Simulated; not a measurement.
Reactions of `[F][Ga]([Br])[Br]`.

Calculated with an electronic-structure code (gas phase, PBE0-D4/def2-TZVP geometries, no zero-point term in ΔE). CCSD(T)/CBS is the MP2 limit (def2-TZVPP, def2-QZVPP) plus CCSD(T) − MP2 in def2-TZVPP, frozen cores. This one scheme is used for every species. For Br, Ga, Ge, Se, Ti outer-core shells are correlated without core-valence functions, which leaves a few kJ/mol of doubt a bond. Scalar relativity is left out up to krypton. One conformer a species, not always the lowest.

**Question.** Order these by ΔE at CCSD(T)/CBS, lowest first. (Best estimate.)
A. `[F][Ga]([Br])[Br]` + `N[Si](O)(F)F` → `[F][Ga]([F])[Br]` + `N[Si](O)(F)Br`
B. `[F][Ga]([Br])[Br]` + `[OH][GeH2][O][SiH3]` → `[OH][Ga]([Br])[Br]` + `[F][GeH2][O][SiH3]`
C. `[F][Ga]([Br])[Br]` + `[NH2][Al]([SH])[Cl]` → `[NH2][Ga]([Br])[Br]` + `[F][Al]([SH])[Cl]`
D. `[F][Ga]([Br])[Br]` + `N[SiH2][SeH]` → `[Br][GaH][Br]` + `N[SiH](F)[SeH]`
E. `[F][Ga]([Br])[Br]` + `CC[O][Ti]([Cl])([O]CC)[O]CC` → `[Cl][Ga]([Br])[Br]` + `CC[O][Ti]([F])([O]CC)[O]CC`
F. `[F][Ga]([Br])[Br]` + `CN[SiH2]O` → `[F][GaH][Br]` + `CN[SiH](O)Br`
G. `[F][Ga]([Br])[Br]` + `[CH3][Al]([F])[SH]` → `[CH3][Ga]([Br])[Br]` + `[F][Al]([F])[SH]`
H. `[F][Ga]([Br])[Br]` + NH₃ → `[NH2][Ga]([Br])[Br]` + H–F

**Answer.** G (-1.14 eV), D (-0.82 eV), C (-0.66 eV), E (-0.40 eV), B (-0.13 eV), F (+0.02 eV), H (+0.24 eV), A (+1.17 eV).

Largest T1 diagnostic: 0.020, for `CC[O][Ti]([Cl])([O]CC)[O]CC`.

Wall-clock times of runs on species here (2 to 26 atoms): PBE0-D4/def2-TZVPP single point (24 runs), 0.15 to 6.5 s each on 2 to 11 threads, plus one NVIDIA H100 GPU for 2 of the runs; PBE0-D4/def2-TZVP vibrational analysis (20 runs), 1.2 s to 2.4 min each on 2 to 4 threads, plus one NVIDIA H100 GPU for one of the runs. They ran on various AMD EPYC and Arm Neoverse processors (where recorded). Some hosts and some GPUs were shared, and the program was a development build.
